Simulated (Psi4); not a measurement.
F6Nb (SMILES [F][Nb-]([F])([F])([F])([F])[F]), charge -1, singlet, at a GFN2-xTB geometry (such geometries of metal compounds can be far from the true shape) (all electrons, no relativity) (a gas-phase anion, which may not be bound at this level); PBE/3-21G (Psi4).

This input is right and runs as meant.

Here is a job for Psi4.
```
memory 2 GB

molecule {
-1 1
Nb    0.00000000    0.00000000   -0.00000000
F     1.11527446   -0.47737769   -1.40718583
F    -1.11527446    0.47737769    1.40718583
F    -1.17152260    0.79987238   -1.19984896
F    -0.91410953   -1.60754884   -0.17913416
F     0.91410953    1.60754884    0.17913416
F     1.17152260   -0.79987238    1.19984896
}

set {
  basis 3-21g
  scf_type pk
}

energy('pbe')
print_variables()
```

It converges to -4333.30281 Eh.

Edit:
```diff
   scf_type pk
+  docc [49, 1]
 }
```

Question: What happens when this is run?

Answer: docc doesn't fit the electrons and irreps. The program stops before any SCF cycle: `Fatal Error: Input DOCC array has the wrong dimensions`.

Edit:
```diff
-F     1.11527446   -0.47737769   -1.40718583
+Ff     1.11527446   -0.47737769   -1.40718583
```

Question: Predict the outcome of the edited job.

Answer: The element symbol of atom 2 was typed as Ff. The program stops before any SCF cycle: `qcelemental.exceptions.NotAnElementError: Ff`.

Edit:
```diff
+F     1.11527446   -0.47737769   -1.40718583
```

Question: Predict the outcome of the edited job.

Answer: The line of atom 2 was pasted twice. The program stops before any SCF cycle: `qcelemental.exceptions.ValidationError: Following atoms are too close: [(1, np.int64(2), np.float64(0.0))]`.

Edit:
```diff
-F     1.17152260   -0.79987238    1.19984896
+F     0.35145678   -0.23996171    0.35995469
 }
```

Question: What happens when this is run?

Answer: Atom 7 was placed far too close to atom 1. The run ends without an error, but with the wrong result: -4310.93151 Eh against -4333.30281 Eh for the correct input (22.37 Eh). Signs: nuclear repulsion 1135.54 Eh in place of 860.96 Eh.
